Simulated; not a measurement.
Reaction (formal exchange of groups at a Zn–C bond): `B[CH]([SiH3])[ZnH]` + `C/C=C(\F)OC` → `C/C=[C](/F)[ZnH]` + `BC([SiH3])OC`

Calculated with an electronic-structure code (gas phase, PBE0-D4/def2-TZVP geometries, no zero-point term in ΔE). CCSD(T)/CBS is the MP2 limit (def2-TZVPP, def2-QZVPP) plus CCSD(T) − MP2 in def2-TZVPP, frozen cores. Double bonds are as drawn, so ΔE can hold a change between cis and trans. Functionals use def2-TZVPP. B3LYP here is the variant with VWN-RPA as its local correlation; programs differ in this. Scalar relativity is left out up to krypton. One conformer a species, not always the lowest.

`B[CH]([SiH3])[ZnH]`:

Cartesian coordinates in Å:
```
B -0.491 1.494 -0.382
C 0.290 0.442 0.369
Si 1.008 -0.988 -0.590
Zn -1.271 -0.350 1.303
H -1.126 1.196 -1.361
H -0.554 2.629 0.007
H 0.937 0.801 1.177
H 1.376 -2.136 0.291
H 2.241 -0.589 -1.320
H 0.005 -1.480 -1.575
H -2.414 -1.020 2.081
```

`C/C=C(\F)OC`:

Cartesian coordinates in Å:
```
C 2.011 -0.707 0.905
C 0.539 -0.489 0.864
C -0.164 -0.273 -0.236
F 0.421 -0.164 -1.441
O -1.493 -0.197 -0.301
C -2.011 0.950 -0.966
H 2.501 0.035 1.543
H 2.452 -0.640 -0.089
H 2.253 -1.691 1.318
H -0.033 -0.533 1.783
H -3.094 0.885 -0.882
H -1.725 0.959 -2.019
H -1.658 1.865 -0.480
```

`C/C=[C](/F)[ZnH]`:

Cartesian coordinates in Å:
```
C -0.807 -0.403 1.036
C -0.066 0.778 0.513
C 0.652 0.765 -0.605
F 1.277 1.930 -0.956
Zn 0.934 -0.719 -1.826
H -1.878 -0.197 1.118
H -0.689 -1.279 0.390
H -0.459 -0.681 2.035
H -0.119 1.703 1.084
H 1.155 -1.896 -2.790
```

`BC([SiH3])OC`:

```xyz
14

B     0.279   -1.680    0.914
C    -0.174   -0.626   -0.072
Si   -0.179    0.694    1.398
O     0.692   -0.255   -1.104
C     0.151    0.686   -1.992
H     1.419   -2.026    0.988
H    -0.533   -2.067    1.707
H    -1.227   -0.659   -0.384
H     0.313    1.967    0.817
H     0.751    0.297    2.491
H    -1.543    0.856    1.956
H    -0.087    1.633   -1.490
H     0.900    0.874   -2.761
H    -0.762    0.305   -2.469
```

```
             level  ΔE (kcal/mol)  difference from CCSD(T)/CBS
           PBE0-D4           25.9                         -0.5
           ωB97X-V           25.8                         -0.6
           ωB97M-V           25.5                         -0.9
            B2PLYP           26.1                         -0.3
               PBE           23.0                         -3.4
            r2SCAN           25.8                         -0.6
              PBE0           26.1                         -0.3
             B3LYP           24.8                         -1.6
     HF/def2-TZVPP           30.4                          4.0
    MP2/def2-TZVPP           28.8                          2.4
SCS-MP2/def2-TZVPP           28.2                          1.8
   CCSD/def2-TZVPP           27.6                          1.2
     HF/def2-QZVPP           30.4                          4.0
    MP2/def2-QZVPP           28.3                          1.9
SCS-MP2/def2-QZVPP           27.8                          1.4
     MP2/CBS(def2)           28.1                          1.7
       CCSD(T)/CBS           26.4                            0
```

Largest T1 diagnostic among the species: 0.014.

From PBE to PBE0 (25 % exact exchange), in def2-TZVPP and without D4, ΔE moves by +3.1 kcal/mol. In def2-TZVPP, CCSD(T) changes the Hartree–Fock value by −3.4 kcal/mol (the triples alone add −0.5 kcal/mol) and MP2 changes it by −1.7 kcal/mol.

CCSD(T)/CBS has its own doubt, a few kJ/mol, so smaller differences from it don't rank the levels.

Wall times of runs on species here (10 to 14 atoms): PBE0-D4/def2-TZVPP single point (4 runs), 2.9 to 3.9 s each; B97M-V/def2-TZVPP single point, 4.4 s; wB97M-V/def2-TZVPP single point (4 runs), 11 to 16 s each; MP2/def2-QZVPP single point (2 runs), 27 to 35 s each; PBE0-D4/def2-TZVP vibrational analysis, 86 s; CCSD(T)/def2-TZVPP single point (2 runs), 4.9 to 5.7 min each. They ran on 4 threads of Arm Neoverse V1 or Arm Neoverse V2 (where recorded). Some hosts were shared, so the times are rough. The program was a development build.
